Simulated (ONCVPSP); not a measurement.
## How hard is this astatine ONCV potential?

At, optimised norm-conserving Vanderbilt (ONCV), made with ONCVPSP 4.0.1 (LDA (Perdew-Wang 92), scalar-relativistic). Core [Xe] 4f14, reference 5d10 6s2 6p4.5 (charge +0.5). Waves: 6s: rc 1.60 bohr, ncon 4, nbas 8, qcut 3.6 1/bohr, 2 projectors, debl 3.2 Ha; 6p: rc 1.95 bohr, ncon 4, nbas 9, qcut 5 1/bohr, 2 projectors, debl 0.3 Ha; 5d: rc 1.15 bohr, ncon 4, nbas 9, qcut 7.5 1/bohr, 2 projectors, debl 0.3 Ha. Local part: polynomial inside 0.90 bohr (lpopt 5, dvloc0 0 Ha). Core correction: Teter function, fcfact 5.5, rcfact 1.65.

In the p channel the program set the typed energies aside and used -0.391, 0.250 Ha. In the d channel the program set the typed energies aside and used -1.620, 0.250 Ha.

Q: For each optimised wave give the share of its norm inside rc, the residual kinetic energy above qcut (Ha) and the cutoffs (Ha) for errors of 10, 1, 0.1 and 0.01 mHa per electron.

A:

```json
{"wave": "6s", "norm inside rc": "0.307", "residual KE": "6.3e-03", "10 mHa": "6.0", "1 mHa": "14.6", "0.1 mHa": "47.0", "0.01 mHa": "75.2"}
{"wave": "s projector 2", "norm inside rc": "0.082", "residual KE": "4.9e-02", "10 mHa": "16.7", "1 mHa": "82.2", "0.1 mHa": "96.2", "0.01 mHa": "126.4"}
{"wave": "6p", "norm inside rc": "0.263", "residual KE": "3.4e-05", "10 mHa": "5.1", "1 mHa": "7.9", "0.1 mHa": "9.9", "0.01 mHa": "61.9"}
{"wave": "p projector 2", "norm inside rc": "0.115", "residual KE": "3.3e-04", "10 mHa": "6.8", "1 mHa": "10.7", "0.1 mHa": "15.6", "0.01 mHa": "85.5"}
{"wave": "5d", "norm inside rc": "0.579", "residual KE": "1.3e-03", "10 mHa": "23.4", "1 mHa": "28.9", "0.1 mHa": "49.0", "0.01 mHa": "114.2"}
{"wave": "d projector 2", "norm inside rc": "0.052", "residual KE": "3.1e-04", "10 mHa": "19.4", "1 mHa": "25.2", "0.1 mHa": "30.8", "0.01 mHa": "52.8"}
```

The occupied waves need 29 Ha and 49 Ha for 1 and 0.1 mHa. Note: ghosts flagged at negative energy: s at -358.4 eV, p at -89.5 eV; GHOST(+) flagged for s at 77.2 eV, p at 354.8 eV. A true bound ghost makes a file unfit for plane-wave use.

Cost: the ONCVPSP run behind this needed 3.7 s of wall time on one thread (processor not recorded).
